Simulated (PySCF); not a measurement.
An unknown shows these calculated signals:

$^{1}$H NMR (600 MHz, computed): δ 6.96 (m, 1H), 6.52 (m, 1H), 6.39 (m, 1H), 4.06 (d, 2H), 1.91 (s, 1H), 1.90 (br s, 2H).

$^{13}$C{$^{1}$H} NMR (computed): δ 147.5 (CH2), 135.3 (CH), 98.2 (CH), 93.7 (C).

PySCF 2.14 calculation with shielding tensors at PBE0/pcSseg-1 (GIAO) and structure optimised with GFN2-xTB; averaged over atoms made equivalent by symmetry, fast rotation or ring inversion, gas phase, relativity neglected, single conformer.

Scale: TMS for $^{1}$H (31.72 ppm), $^{13}$C (186.93 ppm) (reference shieldings calculated alike).

Which of these does the molecule contain: a vinyl group CH=CH2, an N-methyl group, a non-aromatic C=C double bond, a C≡C triple bond, a (CH3)2CH unit, a three-membered ring?

Answers


- A vinyl group CH=CH2: yes (δC 147.5, 135.3; δH 6.52 (m), 6.96 (m), 6.39 (m)).
- An N-methyl group: no.
- A non-aromatic C=C double bond: yes.
- A C≡C triple bond: yes (δC 98.2, 93.7; δH 1.91 (s)).
- A (CH3)2CH unit: no.
- A three-membered ring: no.

The data belong to `O[Si](C#C)(O)[SiH2]C=C`, C$_{4}$H$_{8}$O$_{2}$Si$_{2}$; they needn't prove each group on their own.

Carbon signals by region: 2 in the sp2 and nitrile region (100–160 ppm), 2 at 50–100 ppm.

Exchangeable OH/NH protons stand at their gas-phase positions; hydrogen bonding in a real sample shifts them, mostly to higher δ. Shifts are as computed. Against solution values, carbons near 30 ppm lie about +3 ppm off and those near 130 ppm about +5 ppm. Of 1211 compounds with measured shifts, 218 miss one by over three times the rms of a fit or turn the order of signals round; such compounds aren't used in these exercises. No couplings were computed; multiplicities are counted from neighbouring protons, with m where these are inequivalent, close in shift, in a saturated or five-membered ring or joined by F or P, and br s for small geminal =CH2 splittings.

The PBE0/pcSseg-1 NMR shielding run behind this (16 atoms in its input) took 88 s of wall time on one thread of Intel Xeon at 2.5 GHz, with a peak memory of 0.78 GiB. The host was shared with other jobs, which can slow a run.
